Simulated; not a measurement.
Results of a calculation; reference values are marked as such.
The lead ion Pb3+, 79 electrons, occupied as [Xe] 4f14 5d10 6s1. Code: a radial shooting solver on a logarithmic mesh with Libxc functionals. Model: Dirac Kohn-Sham, revPBE, spin-unpolarised, spherical densities, finite nucleus; Fermi nuclear charge, rms radius 5.5012 fm.

Unscreened Slater integrals over Kohn-Sham orbitals (eV). Large and small components are both included.

integral          value
F0(6s1/2,6s1/2)  11.676
F0(6s1/2,5d5/2)  13.666
G2(6s1/2,5d5/2)  3.0925
F0(6s1/2,5d3/2)  13.756
G2(6s1/2,5d3/2)  2.8369
F0(6s1/2,5p3/2)  14.264
G1(6s1/2,5p3/2)  1.2733
F0(5d5/2,5d5/2)  18.993
F2(5d5/2,5d5/2)  9.9505
F4(5d5/2,5d5/2)  6.6464
F0(5d5/2,5d3/2)  19.298
F2(5d5/2,5d3/2)  10.103
G2(5d5/2,5d3/2)  10.086
G4(5d5/2,5d3/2)  6.7411
F0(5d5/2,5p3/2)  21.146
F2(5d5/2,5p3/2)  10.746
G1(5d5/2,5p3/2)  13.201
G3(5d5/2,5p3/2)  8.2145
F0(5d3/2,5d3/2)  19.622
F2(5d3/2,5d3/2)  10.283
F0(5d3/2,5p3/2)  21.590
F2(5d3/2,5p3/2)  11.104
G1(5d3/2,5p3/2)  13.840
G3(5d3/2,5p3/2)  8.6156
F0(5p3/2,5p3/2)  24.378
F2(5p3/2,5p3/2)  13.149

Run time: the run behind this took 0.15 s (wall time) on one thread of Arm Neoverse V2. The host was shared, so the time is rough.
